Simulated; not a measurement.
Reactions of ClGeH6NSi, SMILES `Cl[SiH2][NH][GeH3]`.

Gas-phase electronic energies from the program, PBE0-D4/def2-TZVP geometries. CCSD(T)/CBS is the MP2 limit (def2-TZVPP, def2-QZVPP) plus CCSD(T) − MP2 in def2-TZVPP, frozen cores. This one scheme is used for every species. Functionals use def2-TZVPP. No spin–orbit coupling; open shells (•) take unrestricted orbitals. For Ge outer-core shells are correlated without core-valence functions, which leaves a few kJ/mol of doubt a bond. Scalar relativity is left out up to krypton. Each species was taken in one conformer, which may not be the lowest.

```csv
reaction,CCSD(T)/CBS(def2) (eV)
`Cl[SiH2][NH][GeH3]` + SiH₄ → `[SiH3][SiH2][NH][GeH3]` + HCl,1.23
`Cl[SiH2][NH][GeH3]` + `C[NH][GeH2][Cl]` → `C[N]([SiH2]Cl)[GeH2][Cl]` + `[NH2][GeH3]`,0.07
`Cl[SiH2][NH][GeH3]` → `[GeH3]`• + `[NH][SiH2]Cl`•,4.40
`Cl[SiH2][NH][GeH3]` + `C=C=N` → `C=C=N[SiH2]Cl` + `[NH2][GeH3]`,0.07
`Cl[SiH2][NH][GeH3]` + `CC(C)OB(O)F` → `CC(C)O[SiH2]Cl` + `OB(F)[NH][GeH3]`,-0.14
`Cl[SiH2][NH][GeH3]` + CH₃OH → `CO[SiH2][NH][GeH3]` + HCl,?
`Cl[SiH2][NH][GeH3]` + `F[Si](F)(S)Cl` → `F[Si](F)(Cl)S[SiH2]Cl` + `[NH2][GeH3]`,?
`Cl[SiH2][NH][GeH3]` + CH₄ → `C[SiH2][NH][GeH3]` + HCl,1.22
`Cl[SiH2][NH][GeH3]` + `NBO` → `NBO[SiH2]Cl` + `[NH2][GeH3]`,-0.28
`Cl[SiH2][NH][GeH3]` + `C=C[SiH](N)Cl` → `C=C[SiH](Cl)N[SiH2]Cl` + `[NH2][GeH3]`,?
```

Task: Fill in the missing values. (Estimate.)

Result: The calculation gave: `Cl[SiH2][NH][GeH3]` + CH₃OH → `CO[SiH2][NH][GeH3]` + HCl: +0.05 eV; `Cl[SiH2][NH][GeH3]` + `F[Si](F)(S)Cl` → `F[Si](F)(Cl)S[SiH2]Cl` + `[NH2][GeH3]`: +0.14 eV; `Cl[SiH2][NH][GeH3]` + `C=C[SiH](N)Cl` → `C=C[SiH](Cl)N[SiH2]Cl` + `[NH2][GeH3]`: +0.11 eV.

Largest T1 diagnostic: 0.015, for `C=C=N`.

Wall-clock times of runs on species here (2 to 15 atoms): PBE0-D4/def2-TZVPP single point (24 runs), 0.2 to 15 s each on 2 to 4 threads, plus one NVIDIA H100 GPU for 6 of the runs; PBE0-D4/def2-TZVP vibrational analysis (16 runs), 1.5 s to 3.3 min each on 2 to 4 threads. They ran on various AMD EPYC, Arm Neoverse and Intel Xeon processors (where recorded). Some hosts and some GPUs were shared, and the program was a development build.
